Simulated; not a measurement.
`N#C[CH2][AlH2]` + `[NH2][AlH2]` → `[AlH2][NH][AlH2]` + acetonitrile at 500 K and 1 bar (ligand exchange at the Al–C bond).

Calculated with an electronic-structure code (gas phase, PBE0-D4/def2-TZVP geometries, no zero-point term in ΔE). CBS: MP2 limit from def2 TZ/QZ plus the TZ coupled-cluster correction, frozen cores. This one scheme is used for every species.

```
           species  CCSD(T)/CBS energy (Eh)  H − E (kJ/mol)  S (J/(mol·K))
  `N#C[CH2][AlH2]`               -375.19563           165.2          368.5
     `[NH2][AlH2]`               -299.14566           129.9          289.4
`[AlH2][NH][AlH2]`               -541.78272           152.7          361.9
            `CC#N`               -132.59492           143.3          273.0
```

H − E and S are ideal-gas, rigid-rotor, harmonic terms from PBE0-D4/def2-TZVP. 1 Eh = 2625.50 kJ/mol, R = 8.31446 J/(mol·K).

Question: By hand: ΔE, ΔH, ΔS and ΔG.

Answer: ΔE = (-541.78272) + (-132.59492) − (-375.19563) − (-299.14566) = -0.03635 Eh = -95.4 kJ/mol. Δ(H − E) = 152.7 + 143.3 − 165.2 − 129.9 = 0.9, so ΔH = -94.5 kJ/mol. ΔS = 361.9 + 273.0 − 368.5 − 289.4 = -23.0 J/(mol·K). ΔG = -94.5 − 500 × (-23.0)/1000 = -83.0 kJ/mol.

Question: By hand: the equilibrium constant, and the temperature at which ΔG would vanish if ΔH and ΔS stayed fixed.

Answer: log₁₀ K = −ΔG/(RT ln 10) = 8.7. ΔG = 0 at ΔH/ΔS = 4109 K, far beyond where these terms or the molecules hold.

ΔH outweighs TΔS. A doubt of 5 kJ/mol in ΔE shifts log₁₀ K by 0.5 here. Modes under 60 cm⁻¹, often nearly free rotors, make the harmonic entropy too high. These are equilibria of isolated gas molecules and say nothing of rates. Largest T1 diagnostic: 0.013 (customary marks: 0.02 for closed shells, 0.045 for open ones).

Wall-clock times of runs on species here (6 to 8 atoms): PBE0-D4/def2-TZVP relaxation (4 runs), 2.1 to 63 s each; PBE0-D4/def2-TZVP vibrational analysis (4 runs), 12 to 80 s each. They ran on 2 to 4 threads of various Arm Neoverse and Intel Xeon processors (where recorded). Some hosts were shared with other jobs. The program was a development build.
